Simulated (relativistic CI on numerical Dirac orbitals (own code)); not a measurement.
## Energy levels of Ds IX

Calculated at this level of theory: Dirac-Coulomb-Breit CI, orbitals from a KLI potential per configuration, model QED, unscaled Slater integrals (own radial code, finite nucleus).

Configuration list (outside the closed core [Xe] 4f14 5d10): 5f¹⁴6s²6p⁶6d², 5f¹⁴6s²6p⁶6d7s, 5f¹⁴6s²6p⁶7s², 5f¹⁴6s²6p⁶6d6f, 5f¹⁴6s²6p⁶6d7p, 5f¹⁴6s²6p⁶7s7p, 5f¹⁴6s²6p⁵6d³, 5f¹⁴6s²6p⁶6f², 5f¹⁴6s²6p⁶6f7s, 5f¹⁴6s²6p⁶7p², 5f¹⁴6s²6p⁶6d6g, 5f¹⁴6s²6p⁶6d7d, 5f¹⁴6s²6p⁶6d8s, 5f¹⁴6s²6p⁶5g7s, 5f¹⁴6s²6p⁶6f7p, 5f¹⁴6s²6p⁶5g², 5f¹⁴6s²6p⁶6d8p, 5f¹⁴6s²6p⁵6d²6f, 5f¹⁴6s²6p⁶6d5g, 5f¹³6s²6p⁶6d³, 5f¹⁴6s²6p⁶6g7s, 5f¹⁴6s²6p⁶6d7f, 5f¹⁴6s²6p⁶6g², 5f¹⁴6s²6p⁶5g7p, 5f¹⁴6s²6p⁵6d²7s, 5f¹⁴6s²6p⁶6d9s, 5f¹³6s²6p⁶6d²7s, 5f¹⁴6s6p⁶6d³, 5f¹³6s²6p⁶6d²5g, 5f¹⁴6s²6p⁶5g6f. Double excitations out of closed p, d and f shells are left out; levels of such configurations are missing from the list, as are those of other unlisted configurations, and high levels can miss mixing partners. These lack a partner that the ground configuration has and come out too high: 5f¹⁴6s²6p⁵6d²6f, 5f¹⁴6s²6p⁵6d²7s, 5f¹³6s²6p⁶6d²7s, 5f¹³6s²6p⁶6d²5g.

The lowest level is 5f¹⁴6s²6p⁶6d² ³F2, with 78 % of that term; Hund's rules for 5f¹⁴6s²6p⁶6d² give ³F with J = 2, in agreement.

| No. | Configuration | Term | J | E (cm⁻¹) | % | jj configuration (%) |
| --- | --- | --- | --- | --- | --- | --- |
| 1 | 5f¹⁴6s²6p⁶6d² | ³F | 2 | 0 | 78 | 6d3/2^2 (97) |
| 2 | 5f¹⁴6s²6p⁶6d² | ³P | 0 | 20176 | 80 | 6d3/2^2 (94) |
| 3 | 5f¹⁴6s²6p⁶6d² | ³F | 3 | 26769 | 99 | 6d3/2 6d5/2 (99) |
| 4 | 5f¹⁴6s²6p⁶6d² | ³P | 2 | 36387 | 44 | 6d3/2 6d5/2 (96) |
| 5 | 5f¹⁴6s²6p⁶6d² | ¹G | 4 | 38522 | 51 | 6d3/2 6d5/2 (90) |
| 6 | 5f¹⁴6s²6p⁶6d² | ³P | 1 | 40342 | 99 | 6d3/2 6d5/2 (99) |
| 7 | 5f¹⁴6s²6p⁶6d² | ³F | 4 | 62366 | 51 | 6d5/2^2 (90) |
| 8 | 5f¹⁴6s²6p⁶6d² | ³P | 2 | 67598 | 53 | 6d5/2^2 (97) |
| 9 | 5f¹⁴6s²6p⁶6d² | ¹S | 0 | 93819 | 79 | 6d5/2^2 (94) |
| 10 | 5f¹⁴6s²6p⁶6d7s | ³D | 1 | 117601 | 100 | 6d3/2 7s (100) |
| 11 | 5f¹⁴6s²6p⁶6d7s | ³D | 2 | 121559 | 77 | 6d3/2 7s (95) |
| 12 | 5f¹⁴6s²6p⁶6d7s | ³D | 3 | 147498 | 100 | 6d5/2 7s (100) |
| 13 | 5f¹⁴6s²6p⁶6d7s | ¹D | 2 | 157780 | 76 | 6d5/2 7s (95) |
| 14 | 5f¹⁴6s²6p⁶6d7p | ³F° | 2 | 210243 | 72 | 6d3/2 7p1/2 (99) |
| 15 | 5f¹⁴6s²6p⁶6d7p | ³D° | 1 | 217633 | 55 | 6d3/2 7p1/2 (97) |
| 16 | 5f¹⁴6s²6p⁶7s² | ¹S | 0 | 241896 | 98 | closed (98) |
| 17 | 5f¹⁴6s²6p⁶6d7p | ³P° | 2 | 244791 | 41 | 6d5/2 7p1/2 (98) |
| 18 | 5f¹⁴6s²6p⁶6d7p | ³F° | 3 | 246834 | 48 | 6d5/2 7p1/2 (97) |
| 19 | 5f¹⁴6s²6p⁶6d7p | ³D° | 2 | 295462 | 47 | 6d3/2 7p3/2 (98) |
| 20 | 5f¹⁴6s²6p⁶6d7p | ³P° | 1 | 300367 | 50 | 6d3/2 7p3/2 (96) |
| 21 | 5f¹⁴6s²6p⁶6d7p | ³F° | 3 | 300608 | 50 | 6d3/2 7p3/2 (97) |
| 22 | 5f¹⁴6s²6p⁶6d7p | ³P° | 0 | 304009 | 94 | 6d3/2 7p3/2 (94) |
| 23 | 5f¹⁴6s²6p⁶7s7p | ³P° | 0 | 321220 | 94 | 7s 7p1/2 (94) |
| 24 | 5f¹⁴6s²6p⁶7s7p | ³P° | 1 | 328889 | 52 | 7s 7p1/2 (68) |
| 25 | 5f¹⁴6s²6p⁶6d7p | ³F° | 4 | 329016 | 99 | 6d5/2 7p3/2 (99) |
| 26 | 5f¹⁴6s²6p⁶6d7p | ³P° | 2 | 329178 | 50 | 6d5/2 7p3/2 (98) |
| 27 | 5f¹⁴6s²6p⁶6d7p | ³D° | 3 | 329238 | 60 | 6d5/2 7p3/2 (96) |
| 28 | 5f¹⁴6s²6p⁶6d7p | ¹P° | 1 | 340638 | 46 | 6d5/2 7p3/2 (70) |
| 29 | 6p⁵6d³(4F) | ⁵F° | 2 | 356936 | 26 | 6p3/2^3 6d3/2^3 (83) |
| 30 | 6p⁵6d³(4F) | ⁵D° | 1 | 359837 | 41 | 6p3/2^3 6d3/2^3 (78) |
| 31 | 6p⁵6d³(4F) | ⁵D° | 0 | 364812 | 77 | 6p3/2^3 6d3/2^3 (75) |
| 32 | 5f¹⁴6s²6p⁶6d6f | ³G° | 3 | 367579 | 53 | 6d3/2 6f5/2 (64) |
| 33 | 5f¹⁴6s²6p⁶6d6f | ³F° | 2 | 368343 | 56 | 6d3/2 6f5/2 (85) |
| 34 | 5f¹⁴6s²6p⁶6d6f | ¹G° | 4 | 368597 | 40 | 6d3/2 6f5/2 (69) |
| 35 | 6p⁵6d³(4F) | ⁵F° | 3 | 369080 | 25 | 6p3/2^3 6d3/2^3 (51) |
| 36 | 5f¹⁴6s²6p⁶6d6f | ³H° | 4 | 372916 | 44 | 6d3/2 6f7/2 (63) |
| 37 | 5f¹⁴6s²6p⁶6d6f | ³F° | 3 | 374132 | 23 | 6p3/2^3 6d3/2^2 6d5/2 (52) |
| 38 | 6p⁵6d³(4P) | ⁵S° | 2 | 376425 | 17 | 6p3/2^3 6d3/2^2 6d5/2 (61) |
| 39 | 5f¹⁴6s²6p⁶6d6f | ³H° | 5 | 378653 | 65 | 6d3/2 6f7/2 (78) |
| 40 | 6p⁵6d³(4F) | ⁵F° | 4 | 381167 | 39 | 6p3/2^3 6d3/2^2 6d5/2 (80) |
| 41 | 5f¹⁴6s²6p⁶6d6f | ³D° | 1 | 382114 | 44 | 6d3/2 6f5/2 (65) |
| 42 | 5f¹⁴6s²6p⁶6d6f | ³F° | 3 | 382206 | 23 | 6d3/2 6f7/2 (30) |
| 43 | 6p⁵6d³(4P) | ⁵S° | 2 | 385362 | 25 | 6d3/2 6f7/2 (39) |
| 44 | 6p⁵6d³(2G) | ³F° | 2 | 387215 | 37 | 6p3/2^3 6d3/2^2 6d5/2 (72) |
| 45 | 6p⁵6d³(4F) | ³D° | 1 | 390475 | 35 | 6p3/2^3 6d3/2^2 6d5/2 (80) |
| 46 | 6p⁵6d³(4F) | ⁵G° | 5 | 391261 | 33 | 6p3/2^3 6d3/2^2 6d5/2 (66) |
| 47 | 6p⁵6d³(2G) | ³F° | 4 | 393400 | 29 | 6p3/2^3 6d3/2^2 6d5/2 (59) |
| 48 | 6p⁵6d³(2G) | ³F° | 3 | 393652 | 39 | 6p3/2^3 6d3/2^2 6d5/2 (79) |
| 49 | 6p⁵6d³(2G) | ³H° | 6 | 394509 | 40 | 6p3/2^3 6d3/2^2 6d5/2 (74) |
| 50 | 5f¹⁴6s²6p⁶6d6f | ¹G° | 4 | 395375 | 33 | 6d5/2 6f5/2 (57) |
| 51 | 6p⁵6d³(4P) | ³P° | 0 | 395574 | 52 | 6p3/2^3 6d3/2^2 6d5/2 (69) |
| 52 | 5f¹⁴6s²6p⁶6d6f | ³F° | 4 | 398774 | 51 | 6d5/2 6f7/2 (46) |
| 53 | 5f¹⁴6s²6p⁶6d6f | ³D° | 3 | 399108 | 21 | 6d5/2 6f5/2 (40) |
| 54 | 5f¹⁴6s²6p⁶6d6f | ³F° | 2 | 399567 | 25 | 6d5/2 6f5/2 (58) |
| 55 | 6p⁵6d³(2P) | ³S° | 1 | 401957 | 35 | 6p3/2^3 6d3/2^2 6d5/2 (73) |
| 56 | 6p⁵6d³(4P) | ³D° | 2 | 402162 | 27 | 6p3/2^3 6d3/2^2 6d5/2 (78) |
| 57 | 5f¹⁴6s²6p⁶6d6f | ³G° | 5 | 402872 | 57 | 6d5/2 6f7/2 (45) |
| 58 | 6p⁵6d³(4F) | ³G° | 4 | 403184 | 22 | 6p3/2^3 6d3/2^2 6d5/2 (47) |
| 59 | 6p⁵6d³(4F) | ³G° | 3 | 404797 | 15 | 6p3/2^3 6d3/2^2 6d5/2 (56) |
| 60 | 5f¹⁴6s²6p⁶6d6f | ³H° | 6 | 405439 | 83 | 6d5/2 6f7/2 (83) |
| 61 | 5f¹⁴6s²6p⁶7s7p | ³P° | 2 | 407323 | 39 | 6d5/2 6f7/2 (42) |
| 62 | 5f¹⁴6s²6p⁶6d6f | ³P° | 1 | 410690 | 60 | 6d5/2 6f5/2 (77) |
| 63 | 6p⁵6d³(2G) | ³G° | 4 | 411179 | 34 | 6p3/2^3 6d3/2 6d5/2^2 (48) |
| 64 | 5f¹⁴6s²6p⁶6d6f | ³P° | 0 | 411371 | 82 | 6d5/2 6f5/2 (82) |
| 65 | 6p⁵6d³(2G) | ³G° | 5 | 411969 | 40 | 6p3/2^3 6d3/2^2 6d5/2 (75) |
| 66 | 5f¹⁴6s²6p⁶6d6f | ¹F° | 3 | 412105 | 32 | 6d5/2 6f7/2 (58) |
| 67 | 5f¹⁴6s²6p⁶7s7p | ³P° | 2 | 414770 | 34 | 6p3/2^3 6d3/2 6d5/2^2 (40) |
| 68 | 6p⁵6d³(2G) | ³H° | 5 | 415252 | 22 | 6p3/2^3 6d3/2 6d5/2^2 (56) |
| 69 | 6p⁵6d³(4P) | ⁵D° | 4 | 415513 | 26 | 6p3/2^3 6d3/2 6d5/2^2 (46) |
| 70 | 5f¹⁴6s²6p⁶7s7p | ³P° | 2 | 416620 | 22 | 7s 7p3/2 (22) |

Energies count from the lowest computed level; ° marks odd parity. Percentages are summed over parent terms; the parents shown are those of the largest component, closed shells are left out there. Filled j subshells are mostly left out of the jj labels.

The mean weight of the leading LS term, summed over parents, in these 70 levels is 51 %, and that of the leading jj configuration (from the same eigenvectors) 75 %, so jj coupling describes them better and the LS labels are nominal.

At this charge configurations can still be misplaced by up to about 7 % of their energy. Terms inside the open d or f shell come out 10 to 20 % too wide with unscaled integrals. Levels and lines within the n = 5 or 6 shells can be off by up to 10 % or somewhat more, and those that change n by about 2 %, since core polarisation is missing.

LS names give the leading component of a level, which can be under half, so a name can repeat, a term be missing and a line seem to break the LS rules.

Time and hardware: the run behind this took 4.6 s of wall time on one thread of Intel Xeon 6975P-C (Granite Rapids). The host was shared with other jobs, which can slow a run.
